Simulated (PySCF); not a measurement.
Structure problem from calculated spectra and properties.

Elements present: C, F, Ga and O. Monoisotopic mass: 153.9157 u.

* 13C NMR: chemical shifts (computed TMS as zero) by class: 174.2 (1 C) ppm [GIAO B3LYP/pcSseg-1 (pcSseg-2 on Ga)]
* Couplings: largest of the computed one-bond spin–spin couplings (means over like bonds): 17O–13C +24.4 Hz [PBE/pcJ-1 (pcSseg-1 on Ga)]
* UV, strongest line: among the 15 lowest singlet transitions: S12 at 7.31 eV (170 nm, f = 0.040) [TDDFT PBE0/def2-SVPD]
* Triplet: lowest triplet excitation (Tamm–Dancoff): 6.31 eV [TDA PBE0/def2-SVPD]
* Dipole: 3.44 D [PBE0/def2-SVPD]
* UV, first state: lowest singlet excitation: 7.04 eV (176 nm, f = 0.002 summed over 2 states within 0.01 eV) [TDDFT PBE0/def2-SVPD]
* Rotational structure: rotational constants A, B, C: 2.956, 1.695, 1.692 GHz [PBE0-D3(BJ)/def2-SVP]
* Polarisability: 36.4 au [PBE0/def2-SVPD]
* NMR, other nuclei: isotropic shieldings of nuclei other than C and H, by class: -66 (1 O), 359 (3 F), 1649 (1 Ga) ppm [GIAO B3LYP/pcSseg-1 (pcSseg-2 on Ga)]

The electronic properties come from PySCF, for the isolated species, density fitting. Levels stand in brackets. Isolated species at its PBE0-D3(BJ)/def2-SVP geometry, gas phase. Relativistic effects, spin–orbit coupling among them, are left out although an element past zinc is present. NMR classes are plain means over equivalent atoms (diastereotopic ones count apart unless rotation or inversion swaps them), as if these changed places fast.

Question: Which formula fits the mass and the elements?

Answer: CF3GaO (calculated 153.9157). No other formula that holds each of these elements comes within 0.0003 u with a fitting electron parity and a possible valence count.

Question: Give a SMILES that accounts for the data.

Answer: The one carbon: carbon bonded to Ga and O (174.2 ppm). The other shieldings belong to: -66 ppm, oxygen bonded to C; 359 ppm, fluorine bonded to Ga; 1649 ppm, gallium bonded to C and 3 F. The couplings run between: +24.4 Hz, oxygen bonded to C and carbon bonded to Ga and O. The optimised geometry has point group C3v and is a prolate symmetric top (the spread among constants that symmetry makes equal is optimisation noise). Structure: `[O+]#[C-]->[Ga]([F])([F])[F]` (Ga(CO)F3). The assignments are read from this structure; whether some other isomer fits the data as well wasn't checked. NMR values of atoms bound to Ga lack the spin–orbit term that these neighbours bring.

Wall-clock times with 6 atoms in the input: B3LYP/pcSseg-1 Ga:pcSseg-2 NMR shielding, 9.2 s; PBE/pcJ-1 Ga:pcSseg-1 indirect spin-spin coupling, 16 s; TDDFT PBE0/def2-SVPD, 18 s; PBE0-D3(BJ)/def2-SVP geometry optimisation, 58 s. They ran on one thread of Arm Neoverse V2. This isn't a like-for-like benchmark. The hosts were shared, so the times are rough.
